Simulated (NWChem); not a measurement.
Species: AlPH₆O; SMILES of its parts P.[OH][AlH2]

```xyz
9

Al    -0.6208     0.9535    -0.0973
H     -1.3192     0.9132     1.3436
H     -1.4750     0.8449    -1.4400
O      0.9138     1.7269    -0.2657
H      1.3871     2.1050     0.4767
P      0.0555    -1.5617    -0.1722
H      0.8748    -2.1652     0.8174
H      0.7532    -2.0192    -1.3190
H     -0.9941    -2.5160    -0.1760
```
Atoms are numbered in this order, from 1.

Results from NWChem. Pople sets run with spherical d functions. Geometry: optimised at PBE0/def2-SVP. Isolated, static molecule.

GIAO at B3LYP/6-311G**: principal shieldings of O4 are 307.0, 320.0, 328.9 ppm; an isolated water molecule has σ = 341.1 ppm at the same levels.

**Question.** Find the isotropic 17O shift, its principal values, the span and the skew.

**Answer.** 
1. σ(iso) = one third of the sum = 318.6 ppm.
2. δ = σ(reference) − σ = 22.5 ppm against water.
3. δ11, δ22, δ33 = 34.1, 21.1, 12.2 ppm.
4. Span Ω = δ11 − δ33 = 21.9 ppm; skew κ = 3(δ22 − δ(iso))/Ω = -0.19.
